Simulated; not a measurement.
Gas-phase electronic energies from the program, PBE0-D4/def2-TZVP geometries. CCSD(T)/CBS adds triple-zeta CCSD(T) − MP2 to the extrapolated MP2 energy (def2 sets, frozen cores). This one scheme is used for every species. DFT in def2-TZVPP. B3LYP here is the variant with VWN-RPA as its local correlation; programs differ in this. Elements past krypton have def2 core potentials. For Te outer-core shells are correlated without core-valence functions, which leaves a few kJ/mol of doubt a bond. One conformer a species, not always the lowest.

Consider the formal exchange of groups at a Te–Si bond: `O[SiH](F)[TeH]` + `C#CN` → `NC#C[TeH]` + `O[SiH2]F`.

`O[SiH](F)[TeH]`:

Cartesian coordinates in Å:
```
O 1.644 -0.271 0.537
Si 0.319 -0.121 -0.398
F -0.435 -1.512 -0.595
Te -1.294 1.430 0.696
H 1.521 -0.448 1.471
H 0.804 0.309 -1.720
H -2.560 0.613 0.009
```

`C#CN`:

Cartesian coordinates in Å:
```
C -0.736 0.602 -1.089
C -0.099 0.056 -0.228
N 0.635 -0.598 0.688
H -1.300 1.088 -1.847
H 1.399 -0.068 1.079
H 0.102 -1.079 1.397
```

`NC#C[TeH]`:

Cartesian coordinates in Å:
```
N 0.041 -1.762 0.034
C -0.063 -0.440 -0.066
C -0.108 0.771 -0.105
Te -0.380 2.735 -0.370
H -0.714 -2.259 0.478
H 0.475 -2.256 -0.730
H 0.749 3.210 0.759
```

`O[SiH2]F`:

Cartesian coordinates in Å:
```
O 0.052 -1.055 -0.711
Si 0.075 0.382 0.058
F 0.843 0.271 1.453
H -0.505 -1.756 -0.371
H 0.828 1.305 -0.811
H -1.293 0.851 0.381
```

```csv
level,ΔE (kJ/mol)
LDA (SPW92),77.7
revPBE-D4,75.1
r2SCAN-D4,77.1
B2PLYP,69.7
revPBE,72.3
B3LYP,69.8
r2SCAN0,79.0
HF/def2-SVP,75.9
```

(1) What does CCSD(T)/CBS give? (Best estimate.)

Largest T1 diagnostic among the species: 0.013.

Results:

(1) The calculation gave: +75.9 kJ/mol. The listed levels differ from it by 1.8, -0.8, 1.2, -6.2, -3.6, -6.1, 3.1, 0.0 kJ/mol.

The D4 term adds +3.7 kJ/mol with B3LYP and +1.9 kJ/mol with PBE0; it sums over pairs of atoms, weighted by their polarisabilities, and B3LYP, whose exchange is more repulsive, gets the larger term. From BLYP to BHLYP (50 % exact exchange), in def2-TZVPP and without D4, ΔE moves by +4.5 kJ/mol.

CCSD(T)/CBS has its own doubt, a few kJ/mol and more with outer-core shells, so smaller differences from it don't rank the levels.

Wall times of runs on species here (6 to 7 atoms): revPBE-D4/def2-TZVPP single point (4 runs), 0.5 to 2.2 s each; PBE-D4/def2-TZVPP single point (4 runs), 0.6 to 2.8 s each; CCSD(T)/def2-SVP single point (4 runs), 0.4 to 5.5 s each; r2SCAN-D4/def2-TZVPP single point (4 runs), 0.95 to 6 s each; CCSD(T)/def2-TZVPP single point (4 runs), 3.3 s to 2.3 min each; PBE0-D4/def2-TZVP vibrational analysis (4 runs), 15 s to 1.9 min each. They ran on 2 threads of Arm Neoverse V1 or Arm Neoverse V2 (where recorded). Some hosts were shared, and the program was a development build.
